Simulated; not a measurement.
A set of 12 reactions (group exchange), with CCSD(T)/CBS values in kJ/mol:

```tsv
reaction	ΔE
`C[CH2][Ga]([F])[F]` + SiH₄ → `[F][Ga]([F])[SiH3]` + `CC`	-33.1
`[CH3][Sn]([CH3])([CH3])[Cl]` + CH₄ → `[CH3][Sn]([CH3])([CH3])[CH3]` + HCl	135.9
`[AlH2][Se][SiH3]` + `BC=C` → `B/C=C/[Se][SiH3]` + `[AlH3]`	165.4
`[BH2][GeH2][CH]=O` + `[SiH3][GaH2]` → `[BH2][GaH][SiH3]` + `O=[CH][GeH3]`	-2.2
`C=N[SiH2]N1BC1` + GeH₄ → `C=N[SiH2][GeH3]` + `B1CN1`	68.8
`[NH2][Cd][O][SiH3]` + `BOC[SiH3]` → `[SiH3]BOC[SiH3]` + `[NH2][Cd][OH]`	133.4
`F[SiH2][AlH2]` + `COCF` → `FC[SiH](F)[AlH2]` + CH₃OH	-10.5
`[CH3][Al]([F])[SiH2]F` + `CCO` → `CC[SiH2]F` + `[CH3][Al]([OH])[F]`	-238.0
`FB([SiH3])C[SiH3]` + `OC(O)(O)Cl` → `OC(O)(O)[SiH3]` + `FB(Cl)C[SiH3]`	-133.9
`C[S][SnH3]` + `C#N` → `N#[C][SnH3]` + CH₃SH	28.7
`C[Te]C=N` + BH₃ → `B[Te]C` + `C=N`	-110.7
`BC([SiH3])BCl` + `C=C=C(C)F` → `C=C=C(C)BCl` + `BC(F)[SiH3]`	31.4
```

Calculated with an electronic-structure code (gas phase, PBE0-D4/def2-TZVP geometries, no zero-point term in ΔE). CCSD(T)/CBS adds triple-zeta CCSD(T) − MP2 to the extrapolated MP2 energy (def2 sets, frozen cores). This one scheme is used for every species. DFT in def2-TZVPP. B3LYP here is the variant with VWN-RPA as its local correlation; programs differ in this. def2 core potentials past Kr. For Cd, Ga, Ge, Se, Sn, Te outer-core shells are correlated without core-valence functions, which leaves a few kJ/mol of doubt a bond. Scalar relativity is left out up to krypton. Each species was taken in one conformer, which may not be the lowest.

**Question.** Give the mean, mean absolute and largest difference (level minus CCSD(T)/CBS, kJ/mol) for: PBE-D4, r2SCAN-D4, B3LYP-D4, ωB97X-V, PBE, PBE0, B3LYP, HF/def2-TZVPP, SCS-MP2/def2-TZVPP, HF/def2-QZVPP, MP2/def2-QZVPP, SCS-MP2/def2-QZVPP, HF/CBS(def2), MP2/CBS(def2). (An estimate is asked.)

**Answer.** The calculation gave: 
| level | mean | mean absolute | largest |
| --- | --- | --- | --- |
| PBE-D4 | -2.1 | 11.4 | -28.5 |
| r2SCAN-D4 | 0.7 | 5.7 | 14.4 |
| B3LYP-D4 | 0.7 | 5.9 | -12.6 |
| ωB97X-V | 1.5 | 4.8 | 10.8 |
| PBE | -2.3 | 11.7 | 28.5 |
| PBE0 | -0.5 | 8.0 | 20.8 |
| B3LYP | 0.3 | 7.0 | -11.6 |
| HF/def2-TZVPP | 8.1 | 13.4 | 41.0 |
| SCS-MP2/def2-TZVPP | 1.0 | 6.3 | 16.9 |
| HF/def2-QZVPP | 8.3 | 13.5 | 41.7 |
| MP2/def2-QZVPP | -0.1 | 4.7 | -16.9 |
| SCS-MP2/def2-QZVPP | 1.3 | 5.8 | 15.1 |
| HF/CBS(def2) | 8.3 | 13.6 | 41.8 |
| MP2/CBS(def2) | 0.1 | 5.0 | -17.5 |

The largest T1 diagnostic in the set is 0.016, for `[BH2][GeH2][CH]=O` (customary mark 0.02).

CCSD(T)/CBS is a level of theory with its own doubt, and the functionals carry their triple-zeta basis error, so these figures describe this set and don't rank the functionals.

Wall-clock times of runs on species here (2 to 17 atoms): PBE0-D4/def2-TZVPP single point (48 runs), 0.2 to 14 s each on 2 to 4 threads, plus one NVIDIA H100 GPU for 2 of the runs; r2SCAN-D4/def2-TZVPP single point (48 runs), 0.6 to 12 s each on 2 to 4 threads, plus one NVIDIA H100 GPU for 2 of the runs; MP2/def2-QZVPP single point (34 runs), 5.5 to 48 s each on 2 to 4 threads, plus one NVIDIA H100 GPU for 2 of the runs; PBE0-D4/def2-TZVP vibrational analysis (38 runs), 1.5 s to 4 min each on 2 to 4 threads, plus one NVIDIA H100 GPU for 2 of the runs. They ran on various AMD EPYC, Arm Neoverse and Intel Xeon processors (where recorded). Some hosts and some GPUs were shared with other jobs. The program was a development build.
